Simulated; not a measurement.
Ideal-gas functions of `[OH][Sn]([Cl])[Cl]` radical at 298.15 K and 1 bar, from a frequency run at PBE0-D4/def2-TZVP.

Molar mass 206.62 g/mol, point group C1 (symmetry number 1), electronic degeneracy 2, moments of inertia 160.504, 289.484, 390.909 u Å². Harmonic wavenumbers (cm⁻¹, unscaled): 93, 118, 144, 229, 346, 365, 605, 836, 3853.

Use S(trans) = R[1.5 ln M + 2.5 ln T − 1.1517]; rotational temperatures θ = 24.2544 K / I; S(rot) = R[ln(√π/σ · √(T³/θAθBθC)) + 1.5]; for each mode x = 1.438777 ν̃/T, S = R[x/(eˣ − 1) − ln(1 − e⁻ˣ)] and H = RT x/(eˣ − 1); 1 cm⁻¹ = 0.0119627 kJ/mol; R = 8.31446 J/(mol·K).

By hand: the entropy, in J/(mol·K).

Translation 175.3. Rotation: θ = 0.1511, 0.0838, 0.062 K, giving 118.0. Vibration, mode by mode: 15.05, 13.11, 11.51, 7.89, 4.96, 4.61, 1.85, 0.75, 0.00, in all 59.7. Electronic 5.8. Sum 358.8 J/(mol·K).

By hand: H − E and G − E in kJ/mol, counted from the electronic energy.

Zero-point energy ½ × 6589 × 0.0119627 = 39.4; thermal vibration 9.3; translation, rotation and pV give 4 RT = 9.9. H − E = 58.6 kJ/mol, and G − E = 58.6 − 298.15 × 358.8/1000 = -48.4 kJ/mol.

Vibration gives 17 % of the entropy, 39.7 J/(mol·K) of it from the modes under 150 cm⁻¹: soft modes count most, and the harmonic formula is weakest for them. The sum counts one conformer and one mirror image; others add a mixing term.

Wall-clock times of runs on this molecule (5 atoms): PBE0-D4/def2-TZVP relaxation, 31 s; PBE0-D4/def2-TZVP vibrational analysis, 1.8 min. They ran on 2 threads of AMD EPYC 7R13. The hosts were shared, and the program was a development build.
